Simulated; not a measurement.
C2H7Si, charge +1, singlet (typed; the unrestricted solution is spin-contaminated), geometry from GFN2-xTB (a state made from the parent by changing its charge), with bond 9-3 at 1.8 times its length; HF/6-31G* in the program.

The input:
Input:
```yaml
crystal:
  periodic: [false, false, false]
  atoms:
    - {symbol: C, position_ang: [-1.62624337, 0.42156134, 0.24093398]}
    - {symbol: Si, position_ang: [-0.01517533, -0.46770443, -0.11314381]}
    - {symbol: C, position_ang: [1.64961158, 0.38961387, -0.04419203]}
    - {symbol: H, position_ang: [-1.75531671, 1.28942386, -0.40852102]}
    - {symbol: H, position_ang: [-2.49438178, -0.22638763, 0.09746173]}
    - {symbol: H, position_ang: [-1.66131237, 0.78933846, 1.26805999]}
    - {symbol: H, position_ang: [-0.05043763, -1.88106441, -0.45682353]}
    - {symbol: H, position_ang: [2.13026988, 0.40874414, -1.02434443]}
    - {symbol: H, position_ang: [2.88959297, -0.53310438, 1.17026352]}
    - {symbol: H, position_ang: [1.56493392, 1.42376383, 0.29722346]}
basis:
  gaussian:
    orbitals: 6-31G*
hamiltonian:
  xc: hf
total_charge: 1
scf: {lower_state_search: standard}
magnetization: {spin_polarized: true}
```

Output, abridged:

```
Functional definition: HF
673 factors; integrals over basis functions are off by at most 8.4e-4 eV
mean field evaluation 1: about -10017.9474 eV, gradient 2.8e1 eV
mean field evaluation 2: about -10017.9793 eV, gradient 2.8e1 eV
mean field evaluation 4: about -10022.4405 eV, gradient 2.1e0 eV
mean field evaluation 8: about -10022.4948 eV, gradient 3.1e-4 eV
mean field evaluation 16: about -10023.0215 eV, gradient 3.9e-1 eV
mean field evaluation 32: about -10023.0280 eV, gradient 4.6e-3 eV
mean field -10023.02802597 eV, -368.3394861022 hartree, gradient 2.0e-5 eV, S^2 0.608394; 2 other end points of the search recorded, 0 dependent functions left out
reference -10023.02802597 eV, -368.3394861022 hartree; 16, 16 occupied and 47, 47 virtual orbitals, 673 factors
Total energy: -10023.02802597 eV, -368.3394861022 hartree
```
